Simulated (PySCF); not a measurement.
# Radial density of At (astatine, neutral)

UHF, [Xe] 4f14 5d10 6s2 6p4 6d1, one real determinant (an excited configuration). Calculation: PySCF 2.14, in aug-cc-pVTZ-PP with ECP60MDF; scalar relativity through the core potential. This is the valence pseudo-density: the core potential removes the inner electrons and smooths the orbitals near the nucleus.

```csv
r (bohr),4πr²ρ (e/bohr),4πr²(ρα − ρβ)
0.00549,1.329e-05,0.0000
0.00924,3.400e-05,0.0000
0.0155,7.475e-05,0.0000
0.0261,0.0001278,0.0000
0.0439,0.0001906,0.0000
0.0739,0.0003629,0.0000
0.124,0.002284,0.0000
0.209,0.02883,0.0004
0.352,0.7479,0.0107
0.592,13.19,0.1738
0.995,21.30,-0.0201
1.67,6.301,0.7779
2.82,2.155,0.9435
4.74,0.4147,0.3302
7.97,0.01878,0.0182
```

⟨L²⟩ = 8.07 against 12 for a pure F term, so this real determinant mixes terms. Energies and moments cover only the electrons outside the core potential. Spin-orbit coupling is strong in this species (close to jj coupling), so the high-spin LS determinant is a model state, not a physical level. The outer electron is Rydberg-like, and this basis confines it to a smaller radius and binds it less than a complete one would.

(1) Where is the radial spin density 4πr²(ρα − ρβ) most negative, and why is it negative at all?

Results:

(1) Around r = 0.995 bohr, down to -0.0201 e/bohr: exchange with the open shell polarises the paired shells in an unrestricted calculation.
